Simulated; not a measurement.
C₂H₈BNS, singlet: at a first-order saddle point.

The input file, in.yaml:

```yaml
crystal:
  periodic: [false, false, false]
  atoms:
    - {symbol: B, position_ang: [-0.748690, 1.046763, 0.817413]}
    - {symbol: N, position_ang: [0.191194, 0.104433, 0.065376]}
    - {symbol: C, position_ang: [0.210478, -1.261357, 0.567009]}
    - {symbol: C, position_ang: [0.090751, 0.177041, -1.384475]}
    - {symbol: S, position_ang: [0.306628, 2.195843, 1.597969]}
    - {symbol: H, position_ang: [1.005864, 1.066135, 0.723690]}
    - {symbol: H, position_ang: [-1.937050, 0.922927, 0.800171]}
    - {symbol: H, position_ang: [1.034501, -1.813972, 0.107979]}
    - {symbol: H, position_ang: [0.359523, -1.249696, 1.648638]}
    - {symbol: H, position_ang: [-0.726673, -1.789467, 0.349871]}
    - {symbol: H, position_ang: [0.155223, 1.219835, -1.701847]}
    - {symbol: H, position_ang: [0.914179, -0.377681, -1.842043]}
    - {symbol: H, position_ang: [-0.856027, -0.240705, -1.749750]}
basis:
  gaussian: {orbitals: def2-TZVPP}
hamiltonian: {xc: {name: wB97M-V}}
```

Command:

```bash
dft run in.yaml --threads 8 --pin off --events-out ev --progress --plain --max-ram 19148MiB
```

What the program printed:

```
Functional definition: wB97M-V
  name "wB97M-V"
  cite "Mardirossian & Head-Gordon, J. Chem. Phys. 144, 214110 (2016) doi:10.1063/1.4952647"
  cite "Becke, J. Chem. Phys. 107, 8554 (1997) doi:10.1063/1.475007"
  cite "Vydrov & Van Voorhis, J. Chem. Phys. 133, 244103 (2010) doi:10.1063/1.3521275"
  # Of w^i u^j: cxij and so on, Table III.
  parameter omega = 0.3/bohr
  parameter cx = 0.15
  parameter cx01 = 1.007
  parameter cx10 = 0.259
  parameter css00 = 0.443
  parameter css04 = -1.437
  parameter css10 = -4.535
  parameter css20 = -3.390
  parameter css43 = 4.278
  parameter cos00 = 1.000
  parameter cos10 = 1.358
  parameter cos20 = 2.924
  parameter cos21 = -8.812
  parameter cos60 = -1.390
  parameter cos61 = 9.142
  parameter b = 6.0
  parameter c = 0.01
  gx(w, u) = 1 - cx + cx01*u + cx10*w
  gss(w, u) = css00 + css04*u^4 + css10*w + css20*w^2 + css43*w^4*u^3
  gos(w, u) = cos00 + cos10*w + (cos20 + cos21*u)*w^2 + (cos60 + cos61*u)*w^6
  exchange = spin_sum(e_x_unif_sr(omega)*gx(b97_w, b97_u_x)) + cx*exact_x_sr(omega) + exact_x_lr(omega)
  correlation = spin_sum(e_c_pw_mod_same_spin*gss(b97_w, b97_u_same))
      + integral(e_c_pw_mod_opposite_spin*gos(b97_w_opposite, b97_u_opposite)) + vv10(b, c)
1447 factors; their error is unknown
366 factors; integrals over basis functions are off by at most 8.3e-6 eV
mean field evaluation 1: about -15200.8695 eV, gradient 4.3e1 eV
mean field evaluation 2: about -15201.8884 eV, gradient 3.9e1 eV
mean field evaluation 4: about -15204.9967 eV, gradient 2.1e0 eV
mean field evaluation 8: about -15205.0178 eV, gradient 5.3e-2 eV
mean field evaluation 16: about -15205.0041 eV, gradient 1.7e-4 eV
mean field -15205.00411223 eV, -558.7735948024 hartree, gradient 7.4e-5 eV, S^2 0.000000; 0 other end points of the search recorded, 0 dependent functions left out
reference -15205.00416354 eV, -558.7735966880 hartree; 24, 24 occupied and 254, 254 virtual orbitals, 1447 factors
Total energy: -15205.00416354 eV, -558.7735966880 hartree
```

The lines “mean field evaluation” count trial sets of orbitals through the whole run, from several starts and some on an approximate energy, so they need not fall steadily or lie above the final value.

Time: 1.8 s of wall clock on 8 CPU threads of an AMD EPYC 9R45; the host was shared. Peak host memory: 0.82 GiB.
